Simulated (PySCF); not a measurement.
# The second ionisation energy along group 16

Calculated with PySCF 2.14 from differences of total energies of unrestricted determinants, without spin-orbit coupling. Values in eV. The last column holds reference values (NIST; (s) semi-empirical, (t) theoretical, else measured). Unmarked ones compare directly (S terms, centres of terms, or small fine structure); those marked * lie between the lowest fine-structure levels and include a spin-orbit shift.

```
                                                                                   element                                   configurations     UHF     LDA     PBE    PBE0  r2SCAN  MP2 (valence)         reference
    O (aug-cc-pVTZ with one added diffuse shell each of s, p, d, f type, non-relativistic)                      [He] 2s2 2p3 → [He] 2s2 2p2  34.567  35.571  35.271  35.305  35.473         35.197          35.121 *
S (aug-cc-pV(T+d)Z with one added diffuse shell each of s, p, d, f type, non-relativistic)                      [Ne] 3s2 3p3 → [Ne] 3s2 3p2  22.721  23.399  23.321  23.388  23.522         23.343          23.338 *
  Se (aug-cc-pVTZ-PP with one added diffuse shell each of s, d, f type with ECP10MDF, ECP)            [Ar] 3d10 4s2 4p3 → [Ar] 3d10 4s2 4p2  20.842  21.392  21.239  21.349  21.547         21.352   21.196 ± 0.01 *
     Te (aug-cc-pVTZ-PP with one added diffuse shell each of d, f type with ECP28MDF, ECP)            [Kr] 4d10 5s2 5p3 → [Kr] 4d10 5s2 5p2  18.359  18.935  18.758  18.861  19.012         18.789      18.6 ± 0.4 *
     Po (aug-cc-pVTZ-PP with one added diffuse shell each of d, f type with ECP60MDF, ECP)  [Xe] 4f14 5d10 6s2 6p3 → [Xe] 4f14 5d10 6s2 6p2  17.474  18.046  17.838  17.941  18.071         17.828  19.3 ± 1.7 (s) *
```

For Po a determinant mixes LS terms or the coupling is close to jj, so these rows are model values.

"Valence" correlates the outer s and p shells and, in groups 3 to 12 and the f block, the outer d or f shell, open or full, or the next shell where the ion has no valence electron left; the wider scheme adds the next inner shell.
